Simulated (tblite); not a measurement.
Parent: `[CH2:1]=[CH:2][N:3]([SiH3:4])[SiH2:5][F:6]` with C1–C2–N3–Si4 1°, C2–N3–Si5–F6 179°, C2H8FNSi2.

Computed geometry: GFN2-xTB, gas phase. One conformer each, not checked by frequencies here.

```tsv
coordinate of the parent	value
C1=C2	1.325 Å
C2–N3	1.388 Å
N3–Si4	1.759 Å
N3–Si5	1.734 Å
Si5–F6	1.603 Å
C1–C2–N3	127.0°
C2–N3–Si4	119.4°
C2–N3–Si5	115.3°
Si4–N3–Si5	125.4°
N3–Si5–F6	107.8°
```

Q: How does the shared frame change in `[CH2:1]=[C:2]([CH3:3])/[CH:4]=[CH:5]\[N:6]([SiH3:7])[SiH2:8][F:9]` with C1–C2–C4–C5 120°, C4–C5–N6–Si7 141°, C5–N6–Si8–F9 -152°, C5H12FNSi2? Atoms pair as C1 = C4, C2 = C5, N3 = N6, Si4 = Si7, Si5 = Si8, F6 = F9 (parent first).

A: 
```
    parent    relative  value in the relative  change
     C1=C2       C4=C5                1.329 Å  +0.004
     C2–N3       C5–N6                1.396 Å  +0.008
    N3–Si4      N6–Si7                1.753 Å  -0.006
    N3–Si5      N6–Si8                1.734 Å   0.000
    Si5–F6      Si8–F9                1.611 Å  +0.008
  C1–C2–N3    C4–C5–N6                 126.8°    -0.2
 C2–N3–Si4   C5–N6–Si7                 115.6°    -3.8
 C2–N3–Si5   C5–N6–Si8                 119.3°    +4.0
Si4–N3–Si5  Si7–N6–Si8                 125.2°    -0.2
 N3–Si5–F6   N6–Si8–F9                 105.0°    -2.8
```

Of the parent's bonds, C2–N3 and Si5–F6 change most and about equally (+0.008 Å). Bonds of the relative outside the shared frame: C1=C2 1.326, C2–C3 1.502, C2–C4 1.474 Å.

Q: How does the shared frame change in `[CH3:1]/[CH:2]=[CH:3]/[N:4]([SiH3:5])[SiH2:6][F:7]` with C2–C3–N4–Si5 11°, C3–N4–Si6–F7 175°, C3H10FNSi2? Atoms pair as C1 = C2, C2 = C3, N3 = N4, Si4 = Si5, Si5 = Si6, F6 = F7 (parent first).

A: 
| parent | relative | value in the relative | change |
| --- | --- | --- | --- |
| C1=C2 | C2=C3 | 1.326 Å | +0.001 |
| C2–N3 | C3–N4 | 1.394 Å | +0.006 |
| N3–Si4 | N4–Si5 | 1.756 Å | -0.003 |
| N3–Si5 | N4–Si6 | 1.732 Å | -0.002 |
| Si5–F6 | Si6–F7 | 1.603 Å | 0.000 |
| C1–C2–N3 | C2–C3–N4 | 126.9° | -0.1 |
| C2–N3–Si4 | C3–N4–Si5 | 119.5° | +0.1 |
| C2–N3–Si5 | C3–N4–Si6 | 115.3° | 0.0 |
| Si4–N3–Si5 | Si5–N4–Si6 | 125.2° | -0.2 |
| N3–Si5–F6 | N4–Si6–F7 | 107.7° | -0.1 |

Of the parent's bonds, C2–N3 changes most (+0.006 Å). Bonds of the relative outside the shared frame: C1–C2 1.495 Å.

Q: How does the shared frame change in `[N:1]#[C:2]/[CH:3]=[CH:4]\[N:5]([SiH3:6])[SiH2:7][F:8]` with C3–C4–N5–Si6 0°, C4–N5–Si7–F8 0°, C3H7FN2Si2? Atoms pair as C1 = C3, C2 = C4, N3 = N5, Si4 = Si6, Si5 = Si7, F6 = F8 (parent first).

A: 
```json
{"parent": "C1=C2", "relative": "C3=C4", "value in the relative": "1.345 Å", "change": "+0.020"}
{"parent": "C2–N3", "relative": "C4–N5", "value in the relative": "1.367 Å", "change": "-0.021"}
{"parent": "N3–Si4", "relative": "N5–Si6", "value in the relative": "1.770 Å", "change": "+0.011"}
{"parent": "N3–Si5", "relative": "N5–Si7", "value in the relative": "1.746 Å", "change": "+0.012"}
{"parent": "Si5–F6", "relative": "Si7–F8", "value in the relative": "1.605 Å", "change": "+0.002"}
{"parent": "C1–C2–N3", "relative": "C3–C4–N5", "value in the relative": "129.4°", "change": "+2.4"}
{"parent": "C2–N3–Si4", "relative": "C4–N5–Si6", "value in the relative": "122.0°", "change": "+2.6"}
{"parent": "C2–N3–Si5", "relative": "C4–N5–Si7", "value in the relative": "119.3°", "change": "+4.0"}
{"parent": "Si4–N3–Si5", "relative": "Si6–N5–Si7", "value in the relative": "118.7°", "change": "-6.7"}
{"parent": "N3–Si5–F6", "relative": "N5–Si7–F8", "value in the relative": "107.0°", "change": "-0.8"}
```

Of the parent's bonds, C1–C2 and C2–N3 change most and about equally (-0.021 to +0.020 Å). Bonds of the relative outside the shared frame: N1≡C2 1.151, C2–C3 1.396 Å.

Time and hardware: 4 timed runs behind this (GFN2-xTB geometry optimisation; inputs of 14 to 21 atoms) took 1 to 10 s of wall time each, on one thread of AMD EPYC or Intel Xeon Platinum 8375C. The hosts were shared with other jobs, which can slow a run.
